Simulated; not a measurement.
Reactions of `C[O][Mg][Br]`.

Calculated with an electronic-structure code (gas phase, PBE0-D4/def2-TZVP geometries, no zero-point term in ΔE). CCSD(T)/CBS adds triple-zeta CCSD(T) − MP2 to the extrapolated MP2 energy (def2 sets, frozen cores). This one scheme is used for every species, atoms too. DFT in def2-TZVPP. No spin–orbit coupling; open shells (•) take unrestricted orbitals. Spin–orbit coupling would lower the free atoms: clearly for Br. For Br, Ga, Mg outer-core shells are correlated without core-valence functions, so the limit isn't a true one: a few kJ/mol of doubt a bond, and 10 to 20 or more in all where bonds break to atoms. Scalar relativity is left out up to krypton. One conformer a species, not always the lowest.

```json
{"reaction": "`C[O][Mg][Br]` → `[Mg][Br]`• + `C[O]`•", "CCSD/CBS(def2) (eV)": "4.37", "revPBE-D4 (eV)": "3.73", "CCSD(T)/CBS(def2) (eV)": "4.45"}
{"reaction": "`C[O][Mg][Br]` + H–F → `[F][Mg][Br]` + CH₃OH", "CCSD/CBS(def2) (eV)": "-0.56", "revPBE-D4 (eV)": "-0.66", "CCSD(T)/CBS(def2) (eV)": "-0.56"}
{"reaction": "`C[O][Mg][Br]` + `[CH3][GaH][NH2]` → `[MgH][Br]` + `C[O][Ga]([CH3])[NH2]`", "CCSD/CBS(def2) (eV)": "0.63", "revPBE-D4 (eV)": "0.48", "CCSD(T)/CBS(def2) (eV)": "0.61"}
{"reaction": "`C[O][Mg][Br]` → Br• + `C[O][Mg]`•", "CCSD/CBS(def2) (eV)": "4.53", "revPBE-D4 (eV)": "4.08", "CCSD(T)/CBS(def2) (eV)": "4.59"}
{"reaction": "`C[O][Mg][Br]` + `NC1O[SiH2]1` → `C[O][Mg][NH2]` + `BrC1O[SiH2]1`", "CCSD/CBS(def2) (eV)": "1.68", "revPBE-D4 (eV)": "1.58", "CCSD(T)/CBS(def2) (eV)": "1.64"}
{"reaction": "`C[O][Mg][Br]` → `[CH2]` (triplet) + `[OH][Mg][Br]`", "CCSD/CBS(def2) (eV)": "3.80", "revPBE-D4 (eV)": "3.86", "CCSD(T)/CBS(def2) (eV)": "3.90"}
{"reaction": "`C[O][Mg][Br]` + CH₃OH → `C[O][Mg][O]C` + HBr", "CCSD/CBS(def2) (eV)": "0.97", "revPBE-D4 (eV)": "0.94", "CCSD(T)/CBS(def2) (eV)": "0.96"}
{"reaction": "`C[O][Mg][Br]` + silanol → `C[O][Mg][O][SiH3]` + HBr", "CCSD/CBS(def2) (eV)": "0.54", "revPBE-D4 (eV)": "0.57", "CCSD(T)/CBS(def2) (eV)": "0.52"}
{"reaction": "`C[O][Mg][Br]` + `Cl[SiH2]Br` → `[Br][Mg][Br]` + `CO[SiH2]Cl`", "CCSD/CBS(def2) (eV)": "-1.04", "revPBE-D4 (eV)": "-0.99", "CCSD(T)/CBS(def2) (eV)": "-1.02"}
{"reaction": "`C[O][Mg][Br]` + `C[O][Zn][NH2]` → `[NH2][Mg][Br]` + `C[O][Zn][O]C`", "CCSD/CBS(def2) (eV)": "0.52", "revPBE-D4 (eV)": "0.46", "CCSD(T)/CBS(def2) (eV)": "0.51"}
```

Largest T1 diagnostic: 0.019, for `C[O]`•.

Wall times of runs on species here (2 to 13 atoms): revPBE-D4/def2-TZVPP single point (25 runs), 0.15 to 5.5 s each on 2 to 4 threads, plus one NVIDIA H100 GPU for one of the runs; PBE0-D4/def2-TZVPP single point (25 runs), 0.15 to 5.5 s each on 2 to 4 threads, plus one NVIDIA H100 GPU for one of the runs; CCSD(T)/def2-TZVPP single point (23 runs), 0.25 s to 4 min each on 2 to 4 threads, plus one NVIDIA H100 GPU for 2 of the runs; PBE0-D4/def2-TZVP vibrational analysis (25 runs), 1.2 s to 3.2 min each on 2 to 4 threads, plus one NVIDIA H100 GPU for one of the runs. They ran on various AMD EPYC and Arm Neoverse processors (where recorded). Some hosts and some GPUs were shared with other jobs. The program was a development build.
